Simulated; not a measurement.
Q: All-electron atom: Rn IV in [Hg] 6p3. All-electron calculation, scalar-relativistic Kohn-Sham, exchange-only B88, spin-polarised, spherical densities, finite nucleus; open shells are filled with parallel spins first (spin-orbit coupling, left out, can overturn this in heavy ions); Fermi nuclear charge, rms radius 5.6915 fm. Program: a radial shooting solver on a logarithmic mesh with Libxc functionals. Some entries of the table are withheld. Estimate them.

orbital  occ.  eigenvalue (Ry)  r(max) (bohr)
1s up       1        -7246.308       0.009128
1s down     1        -7246.302       0.009128
2s up       1        -1321.498        0.05343
2s down     1        -1321.496        0.05343
2p up       3        -1121.455        0.04490
2p down     3        -1121.451        0.04490
3s up       1        -325.7617         0.1508
3s down     1        -325.7582         0.1508
3p up       3        -269.1678         0.1519
3p down     3        -269.1638         0.1519
3d up       5        -214.8013         0.1239
3d down     5        -214.7976         0.1239
4s up       1        -79.31498         0.3375
4s down     1        -79.30881         0.3375
4p up       3        -60.77657         0.3576
4p down     3        -60.76999         0.3576
4d up       5        -40.37007         0.3621
4d down     5        -40.36272         0.3621
4f up       7        -18.12699         0.3206
4f down     7        -18.11891         0.3206
5s up       1        -17.00532         0.7194
5s down     1        -16.98753         0.7196
5p up       3        -11.58648         0.8003
5p down     3        -11.56754         0.8005
5d up       5         -5.59246         0.9347
5d down     5         -5.55024         0.9335
6s up       1         -3.73688          1.627
6s down     1         -3.53984          1.603
6p up       3              (1)          1.954
6p down     0              (2)          1.931

A: 
(1) 6p up eigenvalue (Ry): -2.55731
(2) 6p down eigenvalue (Ry): -2.32469

Timing: the run behind this took 0.28 s on one thread (processor not recorded).
